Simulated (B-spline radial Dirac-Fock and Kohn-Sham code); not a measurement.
**Radiative decay of the 3d5/2 hole in Th²⁺**

System: Th²⁺, [Rn] 5f1 6d1.

The run's input, task.json:

```json
{"items": [{
  "Z": 90,
  "q": 2,
  "cfg": [[1, 0, 2], [2, 0, 2], [2, 1, 6], [3, 0, 2], [3, 1, 6], [3, 2, 10], [4, 0, 2], [4, 1, 6], [4, 2, 10], [4, 3, 14], [5, 0, 2], [5, 1, 6], [5, 2, 10], [5, 3, 1], [6, 0, 2], [6, 1, 6], [6, 2, 1]],
  "A": 232,
  "rrms": 5.7848,
  "do": ["binding", "quiet", "decay"],
  "holes": ["K", "L1", "L2", "L3", "M1", "M2", "M3", "M4", "M5", "N1", "N2", "N3", "N4", "N5", "N6", "N7"]
}]}
```

Launch: `python xray_run.py task.json out`

Model: independent-particle rates on relativistic LDA orbitals of the hole state (multipoles up to L = 3, Coulomb Auger matrix elements, transition energies from Dirac-Fock). Program: a radial atomic solver.

```
 line  multipole  energy (eV)  width (meV)  share (%)
M5-N3         E1       2360.7         4.01       2.80
M5-N6         E1       2989.5         6.67       4.66
M5-N7         E1       2998.8          131       91.2
M5-O3         E1       3144.5        0.904      0.631
M5-P3         E1       3315.0        0.155      0.109
M5-O7         E1       3334.5        0.725      0.506
```

The listed lines hold 99.9 % of the radiative rate. The radiative width is 0.143 eV in the length form and 0.144 eV in the velocity form; the two differ because the transition energies are not eigenvalue differences of the potential that gave the orbitals.

Values without a named source are computed, but for edge energies of neutral atoms, which are taken from tables.
